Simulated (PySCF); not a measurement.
PySCF input file for C2H4OSe, SMILES C1OC[Se]1, PBE/def2-TZVP. Geometry optimised at PBE-D3(BJ)/def2-SVP. This is a generated structure with no PubChem entry under its InChIKey; it may be hypothetical.

```python
import numpy as np
from pyscf import gto, scf, dft, lo
from pyscf.data import radii
from pyscf.prop.polarizability import rks as pol

mol = gto.M(
    atom='''
    C     0.00000000    1.10559976    0.85008927
    O    -0.00000000   -0.00000000    1.73686260
    C     0.00000000   -1.10559976    0.85008927
    Se   -0.00000000   -0.00000000   -0.82030375
    H     0.91189081    1.73534458    0.94858889
    H    -0.91189082    1.73534458    0.94858889
    H    -0.91189082   -1.73534457    0.94858889
    H     0.91189081   -1.73534457    0.94858890
    ''',
    basis='def2-TZVP',
    charge=0,
    spin=0,
    symmetry=True,
    max_memory=1600,
    verbose=4,
)
mf = dft.RKS(mol, xc='pbe').density_fit(auxbasis='def2-universal-jkfit')
mf.grids.level = 3
mf.conv_tol = 1e-10
mf.max_cycle = 100
mf.kernel()
mf.analyze()

# [left out here: the lines that compute and print the populations, bond orders and multipoles]
```

It prints:

```
PySCF version 2.14.0

[INPUT] verbose = 4
[INPUT] num. atoms = 8
[INPUT] num. electrons = 58
[INPUT] charge = 0
[INPUT] spin (= nelec alpha-beta = 2S) = 0
[INPUT] symmetry True subgroup None
[INPUT] Mole.unit = angstrom
[INPUT] Symbol           X                Y                Z      unit          X                Y                Z       unit  Magmom
[INPUT]  1 C      0.000000000000   1.105599760000   0.850089270000 AA    0.000000000000   2.089280749785   1.606435901731 Bohr   0.0
[INPUT]  2 O      0.000000000000   0.000000000000   1.736862600000 AA    0.000000000000   0.000000000000   3.282194630000 Bohr   0.0
[INPUT]  3 C      0.000000000000  -1.105599760000   0.850089270000 AA    0.000000000000  -2.089280749785   1.606435901731 Bohr   0.0
[INPUT]  4 Se     0.000000000000   0.000000000000  -0.820303750000 AA    0.000000000000   0.000000000000  -1.550149426454 Bohr   0.0
[INPUT]  5 H      0.911890810000   1.735344580000   0.948588890000 AA    1.723223886408   3.279325987948   1.792573206905 Bohr   0.0
[INPUT]  6 H     -0.911890820000   1.735344580000   0.948588890000 AA   -1.723223905305   3.279325987948   1.792573206905 Bohr   0.0
[INPUT]  7 H     -0.911890820000  -1.735344570000   0.948588890000 AA   -1.723223905305  -3.279325969051   1.792573206905 Bohr   0.0
[INPUT]  8 H      0.911890810000  -1.735344570000   0.948588900000 AA    1.723223886408  -3.279325969051   1.792573225802 Bohr   0.0

nuclear repulsion = 260.62457322106
point group symmetry = C2v
symmetry origin: [-6.51629693e-10  6.51629693e-10  3.58396342e-09]
symmetry axis x: [1.00000000e+00 6.28203714e-18 1.76079308e-10]
symmetry axis y: [ 0.00000000e+00 -1.00000000e+00  4.96890311e-11]
symmetry axis z: [ 1.76079308e-10 -4.96891413e-11 -1.00000000e+00]
num. orbitals of irrep A1 = 62
num. orbitals of irrep A2 = 24
num. orbitals of irrep B1 = 34
num. orbitals of irrep B2 = 45
number of shells = 65
number of NR pGTOs = 273
number of NR cGTOs = 165
basis = def2-TZVP
ecp = {}


******** <class 'pyscf.df.df_jk.DFSymAdaptedRKS'> ********
method = DFSymAdaptedRKS
initial guess = minao
damping factor = 0
level_shift factor = 0
DIIS = <class 'pyscf.scf.diis.CDIIS'>
diis_start_cycle = 1
diis_space = 8
diis_damp = 0
SCF conv_tol = 1e-10
SCF conv_tol_grad = None
SCF max_cycles = 100
direct_scf = False
XC library pyscf.dft.libxc version 7.1.2
    S. Lehtola, C. Steigemann, M. J. T. Oliveira, and M. A. L. Marques,  SoftwareX 7, 1–5 (2018)
XC functionals = pbe
    J. P. Perdew, K. Burke, and M. Ernzerhof,  Phys. Rev. Lett. 77, 3865 (1996)
    J. P. Perdew, K. Burke, and M. Ernzerhof,  Phys. Rev. Lett. 78, 1396 (1997)
    J. P. Perdew, K. Burke, and M. Ernzerhof,  Phys. Rev. Lett. 77, 3865 (1996)
    J. P. Perdew, K. Burke, and M. Ernzerhof,  Phys. Rev. Lett. 78, 1396 (1997)
radial grids:
    Treutler-Ahlrichs [JCP 102, 346 (1995); DOI:10.1063/1.469408] (M4) radial grids

becke partition: Becke, JCP 88, 2547 (1988); DOI:10.1063/1.454033
pruning grids: <function nwchem_prune>
grids dens level: 3
symmetrized grids: True
atomic radii adjust function: <function treutler_atomic_radii_adjust>
small_rho_cutoff = 0
Freeze 0 electrons in irreps []
    58 free electrons in irreps A1 A2 B1 B2
Set gradient conv threshold to 1e-05
Initial guess from minao.
tot grids = 101976
init E= -2554.2862381686
HOMO (B1) = -0.238101572651268  LUMO (B2) = -0.107466023847124  gap/eV = 3.55477
cycle= 1 E= -2554.79192798827  delta_E= -0.506  |g|= 0.699  |ddm|= 2.33
HOMO (B1) = -0.0934485451685063  LUMO (B2) = -0.0641729204081223  gap/eV = 0.79663
cycle= 2 E= -2554.51620098428  delta_E= 0.276  |g|= 1.37  |ddm|= 1.85
HOMO (B1) = -0.177176183927064  LUMO (B2) = -0.0673678218528906  gap/eV = 2.98804
cycle= 3 E= -2554.85370301504  delta_E= -0.338  |g|= 0.208  |ddm|= 1.56
HOMO (B1) = -0.192799599240199  LUMO (B2) = -0.0771218387942412  gap/eV = 3.14775
cycle= 4 E= -2554.86207383349  delta_E= -0.00837  |g|= 0.0566  |ddm|= 0.205
HOMO (B1) = -0.190335722863134  LUMO (B2) = -0.0768909958970454  gap/eV = 3.08699
cycle= 5 E= -2554.86245305689  delta_E= -0.000379  |g|= 0.052  |ddm|= 0.0833
HOMO (B1) = -0.190878165619254  LUMO (B2) = -0.0758987583856765  gap/eV = 3.12875
cycle= 6 E= -2554.86311209696  delta_E= -0.000659  |g|= 0.00229  |ddm|= 0.034
HOMO (B1) = -0.190962967914954  LUMO (B2) = -0.0760997719425802  gap/eV = 3.12559
cycle= 7 E= -2554.8631135659  delta_E= -1.47e-06  |g|= 0.00069  |ddm|= 0.0032
HOMO (B1) = -0.19085244574563  LUMO (B2) = -0.0760049835154213  gap/eV = 3.12516
cycle= 8 E= -2554.86311369974  delta_E= -1.34e-07  |g|= 0.000205  |ddm|= 0.000911
HOMO (B1) = -0.190882738302038  LUMO (B2) = -0.0760322067690531  gap/eV = 3.12524
cycle= 9 E= -2554.86311370871  delta_E= -8.96e-09  |g|= 3.11e-05  |ddm|= 0.000238
HOMO (B1) = -0.190881140996283  LUMO (B2) = -0.0760305657055476  gap/eV = 3.12524
cycle= 10 E= -2554.86311370895  delta_E= -2.4e-10  |g|= 4.49e-06  |ddm|= 3.06e-05
HOMO (B1) = -0.190881226562126  LUMO (B2) = -0.0760304684281259  gap/eV = 3.12525
[...]
MO #154 (A2 #23), energy= 5.69058778437484 occ= 0
MO #155 (A1 #57), energy= 5.90240565710894 occ= 0
MO #156 (B2 #43), energy= 5.97637952687852 occ= 0
MO #157 (B1 #34), energy= 6.53215683875867 occ= 0
MO #158 (A1 #58), energy= 6.57507549381629 occ= 0
MO #159 (A2 #24), energy= 6.66294110007317 occ= 0
MO #160 (A1 #59), energy= 6.73652166482394 occ= 0
MO #161 (A1 #60), energy= 6.95735091568377 occ= 0
MO #162 (B2 #44), energy= 7.00270419743567 occ= 0
MO #163 (A1 #61), energy= 21.8251452141537 occ= 0
MO #164 (B2 #45), energy= 22.0534396950032 occ= 0
MO #165 (A1 #62), energy= 43.4681760159611 occ= 0
 ** Mulliken pop on meta-lowdin orthogonal AOs  **
 ** Mulliken pop  **
pop of  0 C 1s            1.99986
pop of  0 C 2s            1.07042
pop of  0 C 3s            0.00373
pop of  0 C 4s            0.00150
pop of  0 C 5s            0.00013
pop of  0 C 2px           1.15839
pop of  0 C 2py           0.93288
pop of  0 C 2pz           0.86427
pop of  0 C 3px           0.00394
pop of  0 C 3py           0.00440
pop of  0 C 3pz           0.00497
pop of  0 C 4px           0.00070
pop of  0 C 4py           0.00045
pop of  0 C 4pz           0.00068
pop of  0 C 3dxy          0.00342
pop of  0 C 3dyz          0.00247
pop of  0 C 3dz^2         0.00248
pop of  0 C 3dxz          0.00265
pop of  0 C 3dx2-y2       0.00257
pop of  0 C 4dxy          0.00014
pop of  0 C 4dyz          0.00027
pop of  0 C 4dz^2         0.00026
pop of  0 C 4dxz          0.00018
pop of  0 C 4dx2-y2       0.00022
pop of  0 C 4f-3          0.00103
pop of  0 C 4f-2          0.00005
pop of  0 C 4f-1          0.00064
pop of  0 C 4f+0          0.00014
pop of  0 C 4f+1          0.00009
pop of  0 C 4f+2          0.00010
pop of  0 C 4f+3          0.00020
pop of  1 O 1s            1.99993
pop of  1 O 2s            1.63646
pop of  1 O 3s            0.00426
pop of  1 O 4s            0.00048
pop of  1 O 5s            0.00003
pop of  1 O 2px           1.89047
pop of  1 O 2py           1.22068
pop of  1 O 2pz           1.57979
pop of  1 O 3px           0.00627
pop of  1 O 3py           0.00559
pop of  1 O 3pz           0.00257
pop of  1 O 4px           0.00017
pop of  1 O 4py           0.00005
pop of  1 O 4pz           0.00016
pop of  1 O 3dxy          0.00011
pop of  1 O 3dyz          0.00370
pop of  1 O 3dz^2         0.00310
pop of  1 O 3dxz          0.00229
pop of  1 O 3dx2-y2       0.00129
pop of  1 O 4dxy          0.00004
pop of  1 O 4dyz          0.00012
pop of  1 O 4dz^2         0.00023
pop of  1 O 4dxz          0.00015
pop of  1 O 4dx2-y2       0.00014
pop of  1 O 4f-3          0.00016
pop of  1 O 4f-2          0.00000
pop of  1 O 4f-1          0.00000
pop of  1 O 4f+0          0.00004
pop of  1 O 4f+1          0.00003
pop of  1 O 4f+2          0.00034
pop of  1 O 4f+3          0.00013
pop of  2 C 1s            1.99986
pop of  2 C 2s            1.07042
pop of  2 C 3s            0.00373
pop of  2 C 4s            0.00150
pop of  2 C 5s            0.00013
pop of  2 C 2px           1.15839
pop of  2 C 2py           0.93288
pop of  2 C 2pz           0.86427
pop of  2 C 3px           0.00394
pop of  2 C 3py           0.00440
pop of  2 C 3pz           0.00497
pop of  2 C 4px           0.00070
pop of  2 C 4py           0.00045
pop of  2 C 4pz           0.00068
pop of  2 C 3dxy          0.00342
pop of  2 C 3dyz          0.00247
pop of  2 C 3dz^2         0.00248
pop of  2 C 3dxz          0.00265
pop of  2 C 3dx2-y2       0.00257
pop of  2 C 4dxy          0.00014
pop of  2 C 4dyz          0.00027
pop of  2 C 4dz^2         0.00026
pop of  2 C 4dxz          0.00018
pop of  2 C 4dx2-y2       0.00022
pop of  2 C 4f-3          0.00103
pop of  2 C 4f-2          0.00005
pop of  2 C 4f-1          0.00064
pop of  2 C 4f+0          0.00014
pop of  2 C 4f+1          0.00009
pop of  2 C 4f+2          0.00010
pop of  2 C 4f+3          0.00020
pop of  3 Se 1s           1.99997
pop of  3 Se 2s           1.99959
pop of  3 Se 3s           1.99861
pop of  3 Se 4s           1.82897
pop of  3 Se 5s           0.00263
pop of  3 Se 6s           0.00160
pop of  3 Se 2px          1.99998
pop of  3 Se 2py          1.99998
pop of  3 Se 2pz          1.99998
pop of  3 Se 3px          1.99981
pop of  3 Se 3py          1.99971
pop of  3 Se 3pz          1.99974
pop of  3 Se 4px          1.96107
pop of  3 Se 4py          0.97155
pop of  3 Se 4pz          1.19279
pop of  3 Se 5px          0.00287
pop of  3 Se 5py          0.00589
pop of  3 Se 5pz          0.00310
pop of  3 Se 6px          0.00029
pop of  3 Se 6py          0.00058
pop of  3 Se 6pz          0.00046
pop of  3 Se 3dxy         1.99980
pop of  3 Se 3dyz         1.99972
pop of  3 Se 3dz^2        1.99975
pop of  3 Se 3dxz         1.99979
pop of  3 Se 3dx2-y2      1.99980
pop of  3 Se 4dxy         0.00065
pop of  3 Se 4dyz         0.00608
pop of  3 Se 4dz^2        0.00462
pop of  3 Se 4dxz         0.00169
pop of  3 Se 4dx2-y2      0.00120
pop of  3 Se 5dxy         0.00013
pop of  3 Se 5dyz         0.00024
pop of  3 Se 5dz^2        0.00025
pop of  3 Se 5dxz         0.00031
pop of  3 Se 5dx2-y2      0.00020
pop of  3 Se 6dxy         0.00001
pop of  3 Se 6dyz         0.00004
pop of  3 Se 6dz^2        0.00001
pop of  3 Se 6dxz         0.00004
pop of  3 Se 6dx2-y2      0.00003
pop of  3 Se 4f-3         0.00010
pop of  3 Se 4f-2         0.00002
pop of  3 Se 4f-1         0.00012
pop of  3 Se 4f+0         0.00037
pop of  3 Se 4f+1         0.00030
pop of  3 Se 4f+2         0.00044
pop of  3 Se 4f+3         0.00024
pop of  4 H 1s            0.87337
pop of  4 H 2s            0.00490
pop of  4 H 3s            0.00293
pop of  4 H 2px           0.00068
pop of  4 H 2py           0.00025
pop of  4 H 2pz           0.00026
pop of  5 H 1s            0.87337
pop of  5 H 2s            0.00490
pop of  5 H 3s            0.00293
pop of  5 H 2px           0.00068
pop of  5 H 2py           0.00025
pop of  5 H 2pz           0.00026
pop of  6 H 1s            0.87337
pop of  6 H 2s            0.00490
pop of  6 H 3s            0.00293
pop of  6 H 2px           0.00068
pop of  6 H 2py           0.00025
pop of  6 H 2pz           0.00026
pop of  7 H 1s            0.87337
pop of  7 H 2s            0.00490
pop of  7 H 3s            0.00293
pop of  7 H 2px           0.00068
pop of  7 H 2py           0.00025
pop of  7 H 2pz           0.00026
 [note: PySCF takes these on meta-Lowdin orbitals]
 ** Mulliken atomic charges  **
charge of    0C =     -0.06325
charge of    1O =     -0.35880
charge of    2C =     -0.06325
charge of    3Se =      0.01489
charge of    4H =      0.11760
charge of    5H =      0.11760
charge of    6H =      0.11760
charge of    7H =      0.11760
Dipole moment(X, Y, Z, Debye): -0.00000,  0.00000,  0.13882
Mulliken charges [-0.0931 -0.2354 -0.0931 -0.0503  0.118   0.118   0.118   0.118 ] spin [0. 0. 0. 0. 0. 0. 0. 0.]
lowdin charges [-0.4525  0.1448 -0.4525  0.3204  0.11    0.11    0.11    0.11  ] spin [0. 0. 0. 0. 0. 0. 0. 0.]
meta_lowdin charges [-0.0632 -0.3588 -0.0632  0.0149  0.1176  0.1176  0.1176  0.1176] spin [0. 0. 0. 0. 0. 0. 0. 0.]
IAO charges [-0.1317 -0.3737 -0.1317  0.0498  0.1468  0.1468  0.1468  0.1468] spin [0. 0. 0. 0. 0. 0. 0. 0.]
bond order C1-O2: Mayer 1.036, Wiberg (Lowdin) 1.501
bond order C1-C3: Mayer 0.029, Wiberg (Lowdin) 0.314
bond order O2-C3: Mayer 1.036, Wiberg (Lowdin) 1.501
bond order C1-Se4: Mayer 1.054, Wiberg (Lowdin) 1.338
bond order O2-Se4: Mayer 0.027, Wiberg (Lowdin) 0.177
bond order C3-Se4: Mayer 1.054, Wiberg (Lowdin) 1.338
bond order C1-H5: Mayer 0.934, Wiberg (Lowdin) 0.919
bond order C1-H6: Mayer 0.934, Wiberg (Lowdin) 0.919
bond order C3-H7: Mayer 0.934, Wiberg (Lowdin) 0.919
bond order C3-H8: Mayer 0.934, Wiberg (Lowdin) 0.919
dipole / D [-0.      0.      0.1388] traceless quadrupole (Buckingham) / D A [[-1.5883 -0.     -0.    ]
 [-0.      7.5116  0.    ]
 [-0.      0.     -5.9233]]
ESP charges [ 0.0623 -0.3084  0.0623 -0.1785  0.0906  0.0906  0.0906  0.0906]
Isotropic polarizability 52.7942734819
Polarizability anisotropy 15.0703662256
```

Self-consistency was reached.

Cost: about 50 core-seconds (a rough figure).
